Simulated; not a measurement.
The numbers below are computed, except where a source is named.
The helium ion He+, configuration 1s0.5 2s0.5 (fractional occupations, a model configuration). Level of theory: scalar-relativistic Kohn-Sham, LDA (Slater exchange, Perdew-Zunger correlation), spin-polarised, spherical densities, finite nucleus; open shells are filled with parallel spins first; Gaussian nuclear charge, rms radius 1.6755 fm (a radial shooting solver on a logarithmic mesh with Libxc functionals).

Radial electron density D(r) = 4 pi r^2 rho(r):

```
   r/bohr * D(r) (the largest magnitude, 0.591, reaches the edge; | marks zero)
  0.03677 | *
  0.04047 | *
  0.04455 |  *
  0.04904 |  *
  0.05398 |   *
  0.05942 |    *
  0.06541 |     *
  0.07258 |      *
  0.07989 |       *
  0.08794 |        *
   0.0968 |          *
   0.1066 |            *
   0.1173 |              *
   0.1291 |                *
   0.1421 |                   *
   0.1564 |                     *
   0.1722 |                         *
   0.1895 |                            *
   0.2086 |                               *
   0.2297 |                                   *
   0.2528 |                                      *
   0.2783 |                                          *
   0.3063 |                                             *
   0.3372 |                                                *
   0.3712 |                                                   *
   0.4086 |                                                     *
   0.4497 |                                                      *
    0.495 |                                                      *
   0.5493 |                                                     *
   0.6046 |                                                   *
   0.6656 |                                               *
   0.7326 |                                           *
   0.8064 |                                      *
   0.8877 |                                *
   0.9771 |                           *
    1.076 |                      *
    1.184 |                 *
    1.303 |              *
    1.435 |           *
    1.579 |          *
    1.738 |          *
    1.913 |           *
    2.106 |             *
    2.318 |              *
    2.552 |               *
    2.809 |                *
    3.092 |               *
    3.404 |             *
    3.747 |           *
    4.157 |        *
    4.576 |      *
    5.037 |   *
    5.545 |  *
    6.104 |*
    6.719 |*
    7.396 *
    8.141 *
    8.961 *
    9.864 *
```

D(r) has 2 maxima, at r = 0.476, 2.76 bohr, and minima at 1.64 bohr, inside which lie 0.52 electrons.

The calculation behind this took 0.03 s of wall time on one thread (processor not recorded).
